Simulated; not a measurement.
A nudged elastic band was laid between two geometries of CH₆N₂OSn (11 atoms, charge 0, multiplicity 1).

These are results of an electronic-structure code, RKS LDA/def2-SVP, not measurements.

| Quantity | Value |
| --- | --- |
| movable images | 5 |
| climbing image | yes |
| spring | 5.0 eV/Å² |
| optimiser | quadratic models (default) |
| start path | through a guess of the saddle point |
| force threshold | 0.05 eV/Å |
| iteration limit | 60 |
| end points | relaxed |

Initial state:

```xyz
11
Properties=species:S:1:pos:R:3
N -0.301 0.577 1.404
C 0.912 0.224 0.997
N 1.142 -0.749 0.140
Sn 0.576 0.235 -1.922
O -1.306 0.282 -0.922
H -0.385 1.397 2.014
H -1.019 0.411 0.584
H 1.784 0.822 1.349
H 0.271 -1.306 0.046
H 0.212 -1.443 -2.481
H -1.821 -0.506 -1.186
```

Final state:

```xyz
11
Properties=species:S:1:pos:R:3
N -0.223 0.289 1.263
C 0.801 0.295 0.289
N 0.889 -1.020 -0.359
Sn 0.093 0.650 -1.833
O -1.720 0.507 -0.892
H -0.102 1.048 1.942
H -1.143 0.404 0.765
H 1.777 0.658 0.666
H 0.287 -1.697 0.144
H 1.841 -1.392 -0.483
H -2.434 0.199 -1.481
```

Problem. What changes between the two ends?

Solution. Bonds broken: Sn4–H10. Bonds formed: C2–Sn4, N3–H10.

Problem. Give the energies along the band, and the barrier.

Solution. It converged. The highest image is number 3 of 0 to 6, 1.26 eV above the first end and 1.28 eV above the last; the last end lies 0.02 eV below the first. A vibrational analysis at the climbing image gives one clearly imaginary mode, 1162i cm⁻¹: a first-order saddle point. The orbitals stay closed-shell, which can raise the energy where a bond breaks towards radicals; this wasn't checked here.

```json
{"image": "0", "path coordinate (Å)": "0.00", "energy (eV)": "0.00", "Sn4–H10 (Å)": "1.81", "C2–Sn4 (Å)": "2.94", "N3–H10 (Å)": "2.87"}
{"image": "1", "path coordinate (Å)": "0.59", "energy (eV)": "0.14", "Sn4–H10 (Å)": "1.78", "C2–Sn4 (Å)": "2.76", "N3–H10 (Å)": "2.55"}
{"image": "2", "path coordinate (Å)": "1.17", "energy (eV)": "0.65", "Sn4–H10 (Å)": "1.78", "C2–Sn4 (Å)": "2.65", "N3–H10 (Å)": "2.08"}
{"image": "3", "path coordinate (Å)": "1.76", "energy (eV)": "1.26", "Sn4–H10 (Å)": "1.88", "C2–Sn4 (Å)": "2.52", "N3–H10 (Å)": "1.46"}
{"image": "4", "path coordinate (Å)": "2.39", "energy (eV)": "0.51", "Sn4–H10 (Å)": "2.26", "C2–Sn4 (Å)": "2.31", "N3–H10 (Å)": "1.05"}
{"image": "5", "path coordinate (Å)": "3.01", "energy (eV)": "0.16", "Sn4–H10 (Å)": "2.67", "C2–Sn4 (Å)": "2.29", "N3–H10 (Å)": "1.02"}
{"image": "6", "path coordinate (Å)": "3.64", "energy (eV)": "-0.02", "Sn4–H10 (Å)": "3.01", "C2–Sn4 (Å)": "2.27", "N3–H10 (Å)": "1.03"}
```

Problem. What is the geometry of the highest image?

Solution. 
```xyz
11
Properties=species:S:1:pos:R:3
N -0.284 0.441 1.328
C 0.883 0.189 0.634
N 1.112 -1.007 0.047
Sn 0.359 0.554 -1.802
O -1.542 0.421 -1.015
H -0.280 1.350 1.804
H -1.104 0.369 0.663
H 1.772 0.820 0.839
H 0.318 -1.638 0.272
H 0.859 -1.205 -1.381
H -2.027 -0.349 -1.369
```

Problem. What are the harmonic wavenumbers there?

Solution. 1162i, 134, 174, 249, 333, 349, 438, 495, 521, 539, 593, 704, 800, 905, 990, 1071, 1185, 1296, 1322, 1476, 1559, 1572, 3003, 3071, 3342, 3507, 3751 cm⁻¹.

Time of the run: 60 s on 2 threads of Intel(R) Xeon(R) 6975P-C (Granite Rapids) (shared host), peak memory 0.19 GiB.
